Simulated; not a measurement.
Mc-, 116 electrons, occupied as [Rn] 5f14 6d10 7s2 7p4.

Method: scalar-relativistic Kohn-Sham, PBE, spin-polarised, spherical densities, finite nucleus; open shells are filled with parallel spins first (spin-orbit coupling, left out, can overturn this in heavy ions); Fermi nuclear charge, rms radius 6.1 fm (estimated from 0.836 A^(1/3) + 0.57 fm); hard spherical wall at 15 bohr; computed with a radial shooting solver on a logarithmic mesh with Libxc functionals.

Energy parts (eV):
part                       energy
total                 -1372177.88
kinetic                1862099.33
electron-nucleus      -3698501.74
Hartree                 483782.89
exchange-correlation    -19558.36

Orbitals (lengths in bohr, moments of r in powers of bohr; <r^-3> diverges for s and p1/2; r(90%) holds 90 % of the orbital's charge):
\begin{tabular}{lrrrrrr}
orbital & occ. & eigenvalue (eV) & <r^-3> & r(90%) & <r^2> & <r^4> \\ \hline
1s up & 1 & -206847.5 & - & 0.0179 & 0.0001275 & 5.218e-08 \\
1s down & 1 & -206847.5 & - & 0.0179 & 0.0001275 & 5.218e-08 \\
2s up & 1 & -42688.50 & - & 0.0621 & 0.001846 & 6.221e-06 \\
2s down & 1 & -42688.50 & - & 0.0621 & 0.001846 & 6.221e-06 \\
2p up & 3 & -31413.27 & 132400 & 0.0662 & 0.001988 & 8.049e-06 \\
2p down & 3 & -31413.27 & 132400 & 0.0662 & 0.001988 & 8.049e-06 \\
3s up & 1 & -11517.81 & - & 0.152 & 0.01210 & 0.0002233 \\
3s down & 1 & -11517.80 & - & 0.152 & 0.01210 & 0.0002233 \\
3p up & 3 & -8521.981 & 35270 & 0.170 & 0.01490 & 0.0003484 \\
3p down & 3 & -8521.975 & 35270 & 0.170 & 0.01490 & 0.0003484 \\
3d up & 5 & -6805.822 & 2963 & 0.162 & 0.01282 & 0.0002846 \\
3d down & 5 & -6805.817 & 2963 & 0.162 & 0.01282 & 0.0002846 \\
4s up & 1 & -3335.534 & - & 0.313 & 0.05397 & 0.004149 \\
4s down & 1 & -3335.525 & - & 0.313 & 0.05397 & 0.004149 \\
4p up & 3 & -2367.577 & 10360 & 0.357 & 0.06975 & 0.007015 \\
4p down & 3 & -2367.568 & 10360 & 0.357 & 0.06975 & 0.007015 \\
4d up & 5 & -1715.535 & 824.2 & 0.377 & 0.07538 & 0.008562 \\
4d down & 5 & -1715.525 & 824.2 & 0.377 & 0.07538 & 0.008562 \\
4f up & 7 & -1124.179 & 193.4 & 0.368 & 0.06765 & 0.007643 \\
4f down & 7 & -1124.171 & 193.4 & 0.368 & 0.06765 & 0.007643 \\
5s up & 1 & -888.2079 & - & 0.603 & 0.2061 & 0.05871 \\
5s down & 1 & -888.1913 & - & 0.603 & 0.2061 & 0.05871 \\
5p up & 3 & -563.8983 & 3022 & 0.707 & 0.2809 & 0.1105 \\
5p down & 3 & -563.8834 & 3022 & 0.707 & 0.2809 & 0.1105 \\
5d up & 5 & -323.8756 & 214.5 & 0.808 & 0.3576 & 0.1858 \\
5d down & 5 & -323.8563 & 214.5 & 0.808 & 0.3576 & 0.1858 \\
6s up & 1 & -170.5110 & - & 1.21 & 0.8260 & 0.9480 \\
6s down & 1 & -170.4664 & - & 1.21 & 0.8261 & 0.9481 \\
5f up & 7 & -106.0263 & 38.17 & 0.980 & 0.4972 & 0.4013 \\
5f down & 7 & -105.9992 & 38.18 & 0.980 & 0.4972 & 0.4012 \\
6p up & 3 & -79.9475 & 649.9 & 1.53 & 1.296 & 2.407 \\
6p down & 3 & -79.9117 & 650.0 & 1.53 & 1.295 & 2.399 \\
6d up & 5 & -15.8826 & 29.52 & 2.19 & 2.497 & 10.22 \\
6d down & 5 & -15.6996 & 29.86 & 2.16 & 2.458 & 9.818 \\
7s up & 1 & -12.8801 & - & 3.01 & 4.865 & 36.11 \\
7s down & 1 & -12.2807 & - & 2.98 & 4.769 & 34.70 \\
7p up & 3 & 0.5596 & 41.73 & 5.83 & 16.30 & 533.8 \\
7p down & 1 & 1.4234 & 38.71 & 6.60 & 19.65 & 850.2 \\
7d up & 0 & 3.5507 & 0.06166 & 12.3 & 93.59 & 10480 \\
7d down & 0 & 3.7240 & 0.03654 & 12.4 & 98.44 & 11370 \\
6f up & 0 & 4.5513 & 0.001483 & 12.7 & 108.4 & 13250 \\
6f down & 0 & 4.6713 & 0.001328 & 12.7 & 110.9 & 13770 \\
\end{tabular}

The highest occupied level is 7p down at 1.423 eV. The pressure on the wall is 0.00290 GPa. The spin density at the nucleus is -101.2 e/bohr^3 (1s -2.6, 2s 1.3, 3s 0.7, 4s 0.1, 5s 0.7, 6s 1.5, 7s -103.1). The electron density at the nucleus is 5.385e+07 e/bohr^3 (large components only). The density falls to 0.001 e/bohr^3 at r = 5.42 bohr.

Time and hardware: the run behind this needed 0.3 s of wall time on one thread (processor not recorded).
